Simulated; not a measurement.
The gold ion Au11+, 68 electrons, occupied as [Kr] 4d10 4f14 5s1 5p6 5d1 (not the ground configuration).

All-electron calculation, scalar-relativistic Kohn-Sham, BLYP, spin-polarised, spherical densities, finite nucleus; open shells are filled with parallel spins first (spin-orbit coupling, left out, can overturn this in heavy ions); Fermi nuclear charge, rms radius 5.4371 fm. Program: a radial shooting solver on a logarithmic mesh with Libxc functionals.

Energy parts (eV):
| part | energy |
|---|---|
| total | -516231.13 |
| kinetic | 577389.22 |
| electron-nucleus | -1270409.75 |
| Hartree | 186474.02 |
| exchange-correlation | -9684.62 |

Orbitals (lengths in bohr, moments of r in powers of bohr; r(90%) holds 90 % of the orbital's charge):
orbital,occ.,eigenvalue (eV),r(90%)
1s up,1,-80955.30,0.0308
1s down,1,-80955.08,0.0308
2s up,1,-14454.20,0.110
2s down,1,-14453.92,0.110
2p up,3,-12528.39,0.105
2p down,3,-12528.15,0.105
3s up,1,-3565.703,0.270
3s down,1,-3565.512,0.270
3p up,3,-3006.809,0.277
3p down,3,-3006.611,0.277
3d up,5,-2408.923,0.260
3d down,5,-2408.685,0.260
4s up,1,-930.4709,0.583
4s down,1,-930.0879,0.583
4p up,3,-746.9168,0.628
4p down,3,-746.5111,0.627
4d up,5,-526.2533,0.681
4d down,5,-525.7530,0.680
4f up,7,-280.7042,0.781
4f down,7,-280.0258,0.777
5s up,1,-299.1743,1.25
5s down,0,-296.8086,1.25
5p up,3,-245.4789,1.39
5p down,3,-243.0020,1.39
5d up,1,-179.4493,1.65
5d down,0,-177.0992,1.66

The highest occupied level is 5d up at -179.45 eV. The configuration is held as typed, so some empty levels lie below it. Spin moment in Bohr magnetons: 2. The density falls to 0.001 e/bohr^3 at r = 2.27 bohr. The electron density at the nucleus is 2.301e+06 e/bohr^3 (large components only). Summed over all electrons, <r^2> = 17.56 bohr^2, which gives a Langevin (diamagnetic) susceptibility term of -13.9 x 10^-6 cm^3/mol. The spin density at the nucleus is 1740 e/bohr^3 (1s 5, 2s 0, 3s 1, 4s 1, 5s 1732).

The run behind this took 0.2 s of wall time on one thread (processor not recorded).
